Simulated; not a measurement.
The numbers below are computed, except where a source is named.
All-electron atom: Tc2+ in [Kr] 4d5. Code: a radial shooting solver on a logarithmic mesh with Libxc functionals. Model: non-relativistic Kohn-Sham, PBE, spin-polarised, spherical densities, point nucleus; open shells are filled with parallel spins first (spin-orbit coupling, left out, can overturn this in heavy ions); relativity is left out, which matters for an element this heavy.

X-ray form factor f0, the Fourier transform of the density (f0(0) = 41):

| sin(theta)/lambda (1/angstrom) | f0 (electrons) |
|---|---|
| 0.05 | 40.440 |
| 0.1 | 38.887 |
| 0.15 | 36.652 |
| 0.2 | 34.099 |
| 0.25 | 31.523 |
| 0.3 | 29.115 |
| 0.4 | 25.104 |
| 0.5 | 22.132 |
| 0.6 | 19.880 |
| 0.8 | 16.362 |
| 1 | 13.336 |
| 1.25 | 10.207 |
| 1.5 | 8.024 |
| 2 | 5.835 |

Time and hardware: the calculation behind this took 0.2 s on one thread (processor not recorded).
